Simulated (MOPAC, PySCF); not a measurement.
Constitutional and geometric isomers with formula C3H5N. All species are isolated molecules in the gas phase. One relaxed conformer stands for each flexible species; it need not be the lowest. Strings in code marks are SMILES.

Quantity: vertical ionisation energy (energy after one electron is removed minus that of the parent at the parent's geometry), in eV.

Level 1: B3LYP-D3(BJ)/def2-TZVP // PBE0-D4/def2-TZVP (PySCF)
Level 2: PBE-D3(BJ)/def2-TZVP // PBE0-D4/def2-TZVP (PySCF)
Level 3: minus the HOMO energy of PM6 // PBE0-D4/def2-TZVP (MOPAC)
Level 4: HF/6-31G* // PBE0-D4/def2-TZVP (PySCF)

| species | level 1 | level 2 | level 3 | level 4 |
|---|---|---|---|---|
| `NC1C=C1` | 8.77 | 8.60 | 9.33 | 7.74 |
| `CCC#N` | 11.80 | 11.49 | 12.40 | 10.76 |
| `C#CCN` | 9.55 | 9.31 | 9.95 | 8.54 |
